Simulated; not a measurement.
Input (RI-MP2/cc-pV(T+d)Z): A basis named .json is the Basis Set Exchange file of that set.

Input:
```yaml
crystal:
  periodic: [false, false, false]
  atoms:
    - {symbol: C, position_ang: [-0.70739095, 1.40696469, -0.75268804]}
    - {symbol: Si, position_ang: [1.05556192, 1.43158572, -0.49864700]}
    - {symbol: C, position_ang: [1.76747712, -0.32945434, -0.28639303]}
    - {symbol: Si, position_ang: [0.71023101, -1.37926594, 0.83735708]}
    - {symbol: C, position_ang: [-1.03533119, -1.48594922, 0.18595908]}
    - {symbol: Si, position_ang: [-1.83150066, 0.24032585, -0.01209568]}
    - {symbol: H, position_ang: [-1.15015388, 2.30109546, -1.19075523]}
    - {symbol: H, position_ang: [1.81776143, 2.08496070, -1.62650309]}
    - {symbol: H, position_ang: [1.65525996, 2.15203299, 0.69882349]}
    - {symbol: H, position_ang: [1.79696846, -0.80931939, -1.27019447]}
    - {symbol: H, position_ang: [2.79380735, -0.27697961, 0.09038840]}
    - {symbol: H, position_ang: [1.30415977, -2.75111507, 1.00276753]}
    - {symbol: H, position_ang: [0.70627258, -0.80652486, 2.21615351]}
    - {symbol: H, position_ang: [-1.65164609, -2.11126279, 0.83957246]}
    - {symbol: H, position_ang: [-1.00131418, -1.96394689, -0.79860506]}
    - {symbol: H, position_ang: [-2.39170326, 0.48217487, 1.38085073]}
    - {symbol: H, position_ang: [-3.10803381, 0.05247888, -0.79636791]}
basis:
  gaussian:
    orbitals: cc-pV_T+d_Z.json
    fitting: {mean_field: def2-universal-jkfit, correlation: cc-pVTZ-RIFIT.json}
total_charge: -1
magnetization: {spin_polarized: false}
correlation: {method: mp2, electrons: outside_noble_gas}
```

Output:

```
WARN dft: RAYON_NUM_THREADS=8 ignored (pool sized by the plan → 8); use --threads N
Functional definition: HF
integrals: 0.70 GiB planned
807 factors; integrals over basis functions are off by at most 1.1e0 eV
mean field: 1.78 GiB planned
mean field evaluation 1: about -26851.0079 eV, gradient 3.6e1 eV
mean field evaluation 2: about -26854.5425 eV, gradient 1.5e1 eV
mean field evaluation 4: about -26855.2579 eV, gradient 9.1e-1 eV
mean field evaluation 8: about -26855.2615 eV, gradient 2.1e-6 eV
mean field -26855.26149752 eV, -986.9126568836 hartree, gradient 2.1e-6 eV, S^2 0.000000; 0 other end points of the search recorded, 0 dependent functions left out
18 core orbitals not correlated
939 factors; their error is unknown
reference -26855.26149752 eV, -986.9126568836 hartree; 18, 18 occupied and 325, 325 virtual orbitals, 939 factors
second order -24.77797368 eV of doubles, -0.00000000 eV of singles
Total energy: -26880.03947119 eV, -987.8232306211 hartree
```
